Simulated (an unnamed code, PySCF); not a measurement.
C₅H₇F, SMILES F/C=C\C1CC1. Atoms are numbered in the order given.

```xyz
13

F      2.2772    -0.1832    -0.6160
C      1.7168     0.2395     0.5314
C      0.3958     0.2747     0.7069
C     -0.6066    -0.1314    -0.2986
C     -1.8970    -0.7931     0.1447
C     -1.9274     0.6080    -0.3906
H      2.4592     0.5399     1.2752
H      0.0378     0.6349     1.6765
H     -0.1805    -0.4825    -1.2418
H     -2.2916    -1.6014    -0.4768
H     -2.0460    -0.9403     1.2185
H     -2.0973     1.4277     0.3135
H     -2.3431     0.7804    -1.3870
```
Charge 0, spin multiplicity 1.

Geometry optimised at B3LYP-D3(BJ)/def2-SVP. The structure was generated by enumeration; whether it is a known compound was not checked. One conformer was computed; it need not be the lowest.

Two levels are set side by side: PBE-D3(BJ)/def2-SVP (unnamed code) and B3LYP-D3(BJ)/def2-SVP (unnamed code). Each level has its own optimised geometry; the coordinates shown are those of the second. Frequencies come from the Hessian of PySCF at each geometry. Differences are taken from unrounded values.

```json
[
 {"quantity": "mean bond length (Å)", "B3LYP-D3(BJ)": "1.257", "PBE-D3(BJ)": "1.264", "PBE-D3(BJ) minus B3LYP-D3(BJ)": "0.007"},
 {"quantity": "bond F1–C2 (Å)", "B3LYP-D3(BJ)": "1.345", "PBE-D3(BJ)": "1.350", "PBE-D3(BJ) minus B3LYP-D3(BJ)": "0.005"},
 {"quantity": "bond C2–C3 (Å)", "B3LYP-D3(BJ)": "1.333", "PBE-D3(BJ)": "1.344", "PBE-D3(BJ) minus B3LYP-D3(BJ)": "0.010"},
 {"quantity": "bond C3–C4 (Å)", "B3LYP-D3(BJ)": "1.477", "PBE-D3(BJ)": "1.477", "PBE-D3(BJ) minus B3LYP-D3(BJ)": "0.000"},
 {"quantity": "bond C4–C5 (Å)", "B3LYP-D3(BJ)": "1.516", "PBE-D3(BJ)": "1.522", "PBE-D3(BJ) minus B3LYP-D3(BJ)": "0.006"},
 {"quantity": "bond C4–C6 (Å)", "B3LYP-D3(BJ)": "1.516", "PBE-D3(BJ)": "1.522", "PBE-D3(BJ) minus B3LYP-D3(BJ)": "0.005"},
 {"quantity": "bond C5–C6 (Å)", "B3LYP-D3(BJ)": "1.500", "PBE-D3(BJ)": "1.503", "PBE-D3(BJ) minus B3LYP-D3(BJ)": "0.003"},
 {"quantity": "bond C2–H7 (Å)", "B3LYP-D3(BJ)": "1.093", "PBE-D3(BJ)": "1.102", "PBE-D3(BJ) minus B3LYP-D3(BJ)": "0.009"},
 {"quantity": "bond C3–H8 (Å)", "B3LYP-D3(BJ)": "1.095", "PBE-D3(BJ)": "1.103", "PBE-D3(BJ) minus B3LYP-D3(BJ)": "0.008"},
 {"quantity": "bond C4–H9 (Å)", "B3LYP-D3(BJ)": "1.093", "PBE-D3(BJ)": "1.101", "PBE-D3(BJ) minus B3LYP-D3(BJ)": "0.008"},
 {"quantity": "bond C5–H10 (Å)", "B3LYP-D3(BJ)": "1.093", "PBE-D3(BJ)": "1.101", "PBE-D3(BJ) minus B3LYP-D3(BJ)": "0.008"},
 {"quantity": "bond C5–H11 (Å)", "B3LYP-D3(BJ)": "1.094", "PBE-D3(BJ)": "1.102", "PBE-D3(BJ) minus B3LYP-D3(BJ)": "0.008"},
 {"quantity": "bond C6–H12 (Å)", "B3LYP-D3(BJ)": "1.094", "PBE-D3(BJ)": "1.102", "PBE-D3(BJ) minus B3LYP-D3(BJ)": "0.008"},
 {"quantity": "bond C6–H13 (Å)", "B3LYP-D3(BJ)": "1.093", "PBE-D3(BJ)": "1.101", "PBE-D3(BJ) minus B3LYP-D3(BJ)": "0.008"},
 {"quantity": "highest harmonic wavenumber (cm⁻¹)", "B3LYP-D3(BJ)": "3220", "PBE-D3(BJ)": "3162", "PBE-D3(BJ) minus B3LYP-D3(BJ)": "-58"},
 {"quantity": "mean harmonic wavenumber (cm⁻¹)", "B3LYP-D3(BJ)": "1422", "PBE-D3(BJ)": "1385", "PBE-D3(BJ) minus B3LYP-D3(BJ)": "-38"},
 {"quantity": "zero-point energy (kcal/mol)", "B3LYP-D3(BJ)": "67.11", "PBE-D3(BJ)": "65.34", "PBE-D3(BJ) minus B3LYP-D3(BJ)": "-1.77"}
]
```

Exact exchange shortens and stiffens bonds; PBE has none. Differences between two approximate levels are no errors against the true value.
